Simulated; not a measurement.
Two structures of CH6N2Si, closed shell, reached by relaxing down either side of one saddle point (PBE0-D4/def2-TZVP). Energies are electronic, without zero-point energy. Program: an electronic-structure code. Basis: def2-TZVPP and def2-QZVPP. Cores are frozen in the correlated methods. Extrapolation: Hartree–Fock as exp(−7.88 √X), correlation as X^−2.97. First:

```xyz
10
angstrom
H -0.8026 -2.1207 0.9356
N -0.0822 -1.4804 0.6352
C -0.5064 -0.2465 0.2261
Si 0.8134 0.9140 -0.4968
N -1.7191 0.1017 0.4254
H 0.7285 -1.8894 0.2067
H 0.1106 1.9529 -1.2888
H 1.5819 1.5512 0.6029
H 1.7641 0.1635 -1.3631
H -1.8884 1.0539 0.1169
```

Second:

H1  (-2.010, -0.921, 1.062)
N2  (0.040, -1.773, 0.010)
C3  (-0.252, -0.536, 0.132)
Si4  (0.859, 0.872, -0.495)
N5  (-1.466, -0.177, 0.650)
H6  (0.947, -1.900, -0.428)
H7  (0.406, 1.315, -1.838)
H8  (0.808, 2.039, 0.429)
H9  (2.244, 0.345, -0.577)
H10  (-1.577, 0.734, 1.056)
(Å)

Question: Which bonds change from the first to the second?

Answer: CH₆N₂Si ([NH][C]([NH2])[SiH3]) → CH₆N₂Si ([NH][C]([NH2])[SiH3]); bonds formed: H1–N5; bonds broken: H1–N2.

Question: Give the saddle point's structure and its height above each. (Judge from chemistry; the value comes from the calculation.)

Answer: The calculation gives: 186.8 kJ/mol above the first and 186.8 kJ/mol above the second (CCSD(T) at an estimated basis limit (MP2 extrapolated from triple and quadruple zeta, plus CCSD(T) − MP2 in triple zeta)).
H1  (-1.334, -1.427, 0.835)
N2  (-0.012, -1.535, 0.590)
C3  (-0.307, -0.317, 0.169)
Si4  (0.892, 0.955, -0.547)
N5  (-1.600, -0.183, 0.399)
H6  (0.789, -2.046, 0.245)
H7  (0.151, 1.948, -1.362)
H8  (1.578, 1.639, 0.577)
H9  (1.892, 0.248, -1.385)
H10  (-2.050, 0.718, 0.480)
(Å)

No T1 diagnostic of these runs exceeds 0.019.

Labels in which every atom is bracketed show which atoms are joined, not bond orders.

For scale, one of the runs: CCSD(T)/def2-TZVPP, 219 basis functions, launched by `dft run in.yaml --threads 4 --pin off --events-out ev --progress --plain --max-ram 9574MiB`. Hardware: 4 CPU threads of an Arm Neoverse V1, shared host. Wall time 59 s; peak host memory 3.4 GiB.
